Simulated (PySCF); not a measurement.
A series of related molecules.

All values: CAM-B3LYP/def2-SVPD (PySCF) at PBE0-D3(BJ)/def2-SVP geometries, gas phase, one conformer each. Core orbitals are frozen in the response; Δα² is half the sum of the squared differences of the principal polarisabilities.

Task: Rank by HOMO energy, lowest first.
A. `C[N](C)[AlH-]1[O+](C)[AlH2-][O+]1C`
B. `C[O+]1[AlH2-][O+](C)[AlH-]1[N]([SiH3])[SiH3]`
C. `C[O+]1[AlH2-][O+](C)[AlH-]1[Cl]`
D. `C=[C](C)[AlH-]1[O+](C)[AlH2-][O+]1C`
E. `C#[C][AlH-]1[O+](C)[AlH2-][O+]1C`

Result: C (-9.35 eV), E (-9.16 eV), B (-8.77 eV), D (-8.57 eV), A (-7.30 eV).

Task: Rank by vertical ionisation energy (ΔSCF), highest first.
A. `[N]([SiH3])([SiH3])[AlH-]1[O+]([AlH2-][O+]1C)C`
B. `C[O+]1[AlH2-][O+](C)[AlH-]1[CH3]`
C. `C[O+]1[AlH2-][O+](C)[AlH-]1[Cl]`
D. `C[N](C)[AlH-]1[O+](C)[AlH2-][O+]1C`
E. `C#[C][AlH-]1[O+](C)[AlH2-][O+]1C`

Result: C (10.25 eV), E (10.01 eV), B (9.55 eV), A (9.26 eV), D (7.89 eV).

Task: Rank by polarisability anisotropy Δα, lowest first.
A. `C[O+]1[AlH2-][O+](C)[AlH-]1[CH3]`
B. `[CH3:1][O+:2]1[AlH2-:3][O+:4]([CH3:5])[AlH-:6]1[N:7]([SiH3:8])[SiH3:9]` with O4–Al6–N7–Si8 -132°
C. `[CH2:1]=[C:2]([CH3:3])[AlH-:4]1[O+:5]([CH3:6])[AlH2-:7][O+:8]1[CH3:9]` with C1–C2–Al4–O5 137°
D. `C[O+]1[AlH2-][O+](C)[AlH-]1[Cl]`
E. `[CH3:1][N:2]([CH3:3])[AlH-:4]1[O+:5]([CH3:6])[AlH2-:7][O+:8]1[CH3:9]` with C1–N2–Al4–O5 46°

Result: D (1.28 Å³), A (1.55 Å³), E (1.83 Å³), B (2.43 Å³), C (2.97 Å³).

All values together:

```
                                      SMILES         formula  μ (D)  HOMO (eV)  LUMO (eV)  α (Å³)  Δα (Å³)  electrons  α per electron (Å³)  ΔSCF removal energy (eV)
C[O+]1[AlH2-][O+](C)[AlH-]1[N]([SiH3])[SiH3]  C2H15Al2NO2Si2   0.59      -8.77       0.45   20.84     2.43        104                0.200                      9.26
            C[O+]1[AlH2-][O+](C)[AlH-]1[CH3]      C3H12Al2O2   0.54      -8.83       0.56   14.25     1.55         72                0.198                      9.55
          C[N](C)[AlH-]1[O+](C)[AlH2-][O+]1C     C4H15Al2NO2   0.71      -7.30       0.59   17.27     1.83         88                0.196                      7.89
            C#[C][AlH-]1[O+](C)[AlH2-][O+]1C      C4H10Al2O2   0.62      -9.16       0.26   15.29     3.05         76                0.201                     10.01
             C[O+]1[AlH2-][O+](C)[AlH-]1[Cl]     C2H9Al2ClO2   1.26      -9.35       0.35   14.05     1.28         80                0.176                     10.25
         C=[C](C)[AlH-]1[O+](C)[AlH2-][O+]1C      C5H14Al2O2   0.55      -8.57       0.40   17.75     2.97         86                0.206                         –
```

Conformers: `[CH3:1][O+:2]1[AlH2-:3][O+:4]([CH3:5])[AlH-:6]1[N:7]([SiH3:8])[SiH3:9]` with O4–Al6–N7–Si8 -132°; `[CH3:1][N:2]([CH3:3])[AlH-:4]1[O+:5]([CH3:6])[AlH2-:7][O+:8]1[CH3:9]` with C1–N2–Al4–O5 46°; `[CH2:1]=[C:2]([CH3:3])[AlH-:4]1[O+:5]([CH3:6])[AlH2-:7][O+:8]1[CH3:9]` with C1–C2–Al4–O5 137°.

A dash marks a removal energy that wasn't run or isn't settled.

Task: By how much does the ΔSCF value exceed −ε(HOMO) over the species that have both?

Result: By 0.48 to 0.90 eV, 0.71 eV on average, over 5 species.

Run times: 6 timed runs behind this (TDDFT CAM-B3LYP/def2-SVPD; inputs of 16 to 24 atoms) took 4.7 to 11 min of wall time each (median 8.7 min), on one thread of Arm Neoverse N1 or Arm Neoverse V2. The hosts were shared with other jobs.
